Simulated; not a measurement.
Program: an electronic-structure code. Geometries: PBE0-D4/def2-TZVP. ΔE: electronic, gas phase. CCSD(T)/CBS adds triple-zeta CCSD(T) − MP2 to the extrapolated MP2 energy (def2 sets, frozen cores). This one scheme is used for every species. DFT in def2-TZVPP. B3LYP here is the variant with VWN-RPA as its local correlation; programs differ in this. Elements past krypton have def2 core potentials. For Ge, I outer-core shells are correlated without core-valence functions, which leaves a few kJ/mol of doubt a bond. Scalar relativity is left out up to krypton. Each species was taken in one conformer, which may not be the lowest.

`C=[CH][Ge]([F])([F])[F]` + HI → `[F][Ge]([F])([F])[I]` + `C=C`  (ligand exchange at a Ge–C bond)

```csv
level,ΔE (kJ/mol)
PBE0-D4,-64.6
ωB97X-V,-60.6
B3LYP,-64.9
r2SCANh,-66.1
LC-ωPBE,-58.0
CCSD(T)/def2-TZVPP,-54.7
HF/def2-QZVPP,-65.3
SCS-MP2/def2-QZVPP,-62.5
```

**Question.** What does CCSD(T)/CBS give? (Best estimate.)

**Answer.** Computed: -59.8 kJ/mol. The listed levels differ from it by -4.8, -0.8, -5.1, -6.3, 1.8, 5.1, -5.5, -2.7 kJ/mol.

Largest T1 diagnostic among the species: 0.013.

At CCSD(T), def2-SVP lies +6.5 kJ/mol from the extrapolated value and def2-TZVPP +5.0 kJ/mol. Leaving LDA and LC-ωPBE aside and taking each functional with its dispersion term where it has one, the values, not all of them listed here, spread over 6.8 kJ/mol, from r2SCAN-D4 to CAM-B3LYP-D4. LDA lies +9.0 kJ/mol from PBE without D4.

CCSD(T)/CBS has its own doubt, a few kJ/mol and more with outer-core shells, so smaller differences from it don't rank the levels.

Wall-clock times of runs on species here (2 to 9 atoms): PBE0-D4/def2-TZVPP single point (4 runs), 0.35 to 2.2 s each; CCSD(T)/def2-TZVPP single point (4 runs), 0.8 s to 3 min each. They ran on 2 to 4 threads of various AMD EPYC, Arm Neoverse and Intel Xeon processors (where recorded). Some hosts were shared with other jobs. The program was a development build.
